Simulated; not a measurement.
Cost and result for the atomization energy of C₂H₉NO₂Sn (`C[O][SnH]([NH2])[O]C`) (15 atoms, 14 bonds).

Z-matrix (Å, degrees):
```
C
O 1 1.409
H 1 1.096 2 112.3
H 1 1.094 2 108.0 3 -119.3
H 1 1.099 2 112.2 3 122.2
Sn 2 1.953 1 120.5 3 -54.6
O 6 1.957 2 101.5 1 45.9
N 6 2.004 2 109.5 1 159.6
H 6 1.706 2 113.7 1 -73.9
C 7 1.406 6 120.3 2 176.0
H 8 1.011 6 114.4 2 89.9
H 8 1.012 6 113.3 2 -34.8
H 10 1.099 7 112.4 6 64.9
H 10 1.094 7 108.2 6 -176.5
H 10 1.098 7 112.5 6 -57.3
```

The species carries charge 0 and has multiplicity 1. Correlated methods include outer-core shells of Sn, which these sets cover unevenly. Sn: def2 effective core potential. Geometry: relaxed with PBE0-D4/def2-TZVP. It is one conformer, not always the lowest. Program: an electronic-structure code. All runs use 2 threads of an AMD EPYC 7R13 on a shared host and a share of an NVIDIA H100 80 GB. Times are those of one run each, without the atoms' runs, and a repeat can differ threefold. Electronic energies, without spin–orbit coupling; frozen cores. CCSD(T)/CBS adds CCSD(T) − MP2 in def2-TZVPP to the MP2 limit, and its time is that of the two runs behind it. T1 = 0.013. With those shells the extrapolation isn't a true limit. B3LYP takes the VWN-RPA correlation (the form of Gaussian; ORCA's B3LYP/G).

CCSD(T)/CBS is a level of theory with its own doubt, some kJ/mol a heavy atom from the limit and from the frozen cores, so smaller differences don't rank the functionals.

```json
{"level": "PBE0-D4/def2-TZVPP", "functions": "331", "wall time": "6 s", "atomization (kcal/mol)": "1245.8", "difference from CCSD(T)/CBS": "-14.6", "per bond": "-1.0"}
{"level": "r2SCAN-D4/def2-TZVPP (with forces)", "functions": "331", "wall time": "7.5 s", "atomization (kcal/mol)": "1249.8", "difference from CCSD(T)/CBS": "-10.6", "per bond": "-0.8"}
{"level": "ωB97M-V/def2-TZVPP (with forces)", "functions": "331", "wall time": "7.5 s", "atomization (kcal/mol)": "1254.2", "difference from CCSD(T)/CBS": "-6.2", "per bond": "-0.4"}
{"level": "PBE-D4/def2-TZVPP (with forces)", "functions": "331", "wall time": "8.5 s", "atomization (kcal/mol)": "1276.0", "difference from CCSD(T)/CBS": "15.6", "per bond": "1.1"}
{"level": "B3LYP-D4/def2-TZVPP (with forces)", "functions": "331", "wall time": "9 s", "atomization (kcal/mol)": "1251.1", "difference from CCSD(T)/CBS": "-9.3", "per bond": "-0.7"}
{"level": "B2PLYP/def2-TZVPP", "functions": "331", "wall time": "9 s", "atomization (kcal/mol)": "1237.3", "difference from CCSD(T)/CBS": "-23.1", "per bond": "-1.7"}
{"level": "ωB97X-V/def2-TZVPP", "functions": "331", "wall time": "10 s", "atomization (kcal/mol)": "1258.2", "difference from CCSD(T)/CBS": "-2.2", "per bond": "-0.2"}
{"level": "MP2/def2-QZVPP", "functions": "637", "wall time": "10 s", "atomization (kcal/mol)": "1259.6", "difference from CCSD(T)/CBS": "-0.8", "per bond": "-0.1"}
{"level": "CCSD(T)/def2-TZVPP", "functions": "331", "wall time": "24 s", "atomization (kcal/mol)": "1221.1", "difference from CCSD(T)/CBS": "-39.3", "per bond": "-2.8"}
{"level": "CCSD(T)/CBS(def2)", "functions": "–", "wall time": "34 s", "atomization (kcal/mol)": "1260.4", "difference from CCSD(T)/CBS": "0.0", "per bond": "0.0"}
```

From PBE to PBE0 (25 % exact exchange), in def2-TZVPP and without D4, the atomization energy moves by −29.2 kcal/mol: exact exchange takes away binding that semilocal exchange gives to molecules. In def2-TZVPP, CCSD(T) changes the Hartree–Fock value by +360.3 kcal/mol (the triples alone add +20.8 kcal/mol) and MP2 changes it by +375.2 kcal/mol; breaking electron pairs costs correlation energy, which Hartree–Fock lacks. The D4 term adds +11.4 kcal/mol with B3LYP and +6.1 kcal/mol with PBE0; it sums over pairs of atoms, weighted by their polarisabilities, and B3LYP, whose exchange is more repulsive, gets the larger term.

Spin–orbit coupling would lower the free Sn atoms strongly, and the atomization energy with them, by more than many differences here. For some Ge, Se and Sn compounds the MP2-based and the directly extrapolated limit differ by 10 to 25 kJ/mol.
